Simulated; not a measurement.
Reactions of C2H9SbSi (`C[CH2][SbH][SiH3]`).

Gas-phase electronic energies from the program, PBE0-D4/def2-TZVP geometries. CCSD(T)/CBS is the MP2 limit (def2-TZVPP, def2-QZVPP) plus CCSD(T) − MP2 in def2-TZVPP, frozen cores. This one scheme is used for every species, atoms too. No spin–orbit coupling; open shells (•) take unrestricted orbitals. Spin–orbit coupling would lower the free atoms: a little for C, Si. def2 core potentials past Kr. Bonds to Sb are less sure, by a few kJ/mol each and by 10 to 20 or more in all where they break to atoms, as the def2 sets lack core-valence functions. Each species was taken in one conformer, which may not be the lowest.

```json
{"reaction": "`C[CH2][SbH][SiH3]` → `[CH3][Sb]([CH3])[SiH3]`", "MP2/CBS(def2) (kJ/mol)": "-33", "CCSD(T)/CBS(def2) (kJ/mol)": "-29"}
{"reaction": "`C[CH2][SbH][SiH3]` + H–F → `[F][SbH][SiH3]` + `CC`", "MP2/CBS(def2) (kJ/mol)": "-31", "CCSD(T)/CBS(def2) (kJ/mol)": "-42"}
{"reaction": "`C[CH2][SbH][SiH3]` + `CC(N)S` → `[NH2][SbH][SiH3]` + `CCC(C)S`", "MP2/CBS(def2) (kJ/mol)": "-35", "CCSD(T)/CBS(def2) (kJ/mol)": "-35"}
{"reaction": "`C[CH2][SbH][SiH3]` → 2 C• + 9 H• + Sb• + Si•", "MP2/CBS(def2) (kJ/mol)": "4199", "CCSD(T)/CBS(def2) (kJ/mol)": "4226"}
{"reaction": "`C[CH2][SbH][SiH3]` → `C[CH2][SbH]`• + `[SiH3]`•", "MP2/CBS(def2) (kJ/mol)": "273", "CCSD(T)/CBS(def2) (kJ/mol)": "265"}
{"reaction": "`C[CH2][SbH][SiH3]` + `OB(O)F` → `[F][SbH][SiH3]` + `CCB(O)O`", "MP2/CBS(def2) (kJ/mol)": "102", "CCSD(T)/CBS(def2) (kJ/mol)": "94"}
{"reaction": "`C[CH2][SbH][SiH3]` + `C[O][Al]([Cl])[Cl]` → `[CH3][SbH][SiH3]` + `CC[O][Al]([Cl])[Cl]`", "MP2/CBS(def2) (kJ/mol)": "-18", "CCSD(T)/CBS(def2) (kJ/mol)": "-20"}
{"reaction": "`C[CH2][SbH][SiH3]` + `CO[SiH](O)F` → `CO[SiH](F)OC` + `[CH3][SbH][SiH3]`", "MP2/CBS(def2) (kJ/mol)": "59", "CCSD(T)/CBS(def2) (kJ/mol)": "52"}
```

Largest T1 diagnostic: 0.015, for `[SiH3]`•.

Wall-clock times of runs on species here (2 to 15 atoms): PBE0-D4/def2-TZVPP single point (17 runs), 0.15 to 6.5 s each on 2 to 4 threads, plus one NVIDIA H100 GPU for one of the runs; PBE0-D4/def2-TZVP vibrational analysis (16 runs), 1.2 s to 6.4 min each on 2 to 4 threads. They ran on various AMD EPYC, Arm Neoverse and Intel Xeon processors (where recorded). Some hosts and some GPUs were shared with other jobs. The program was a development build.
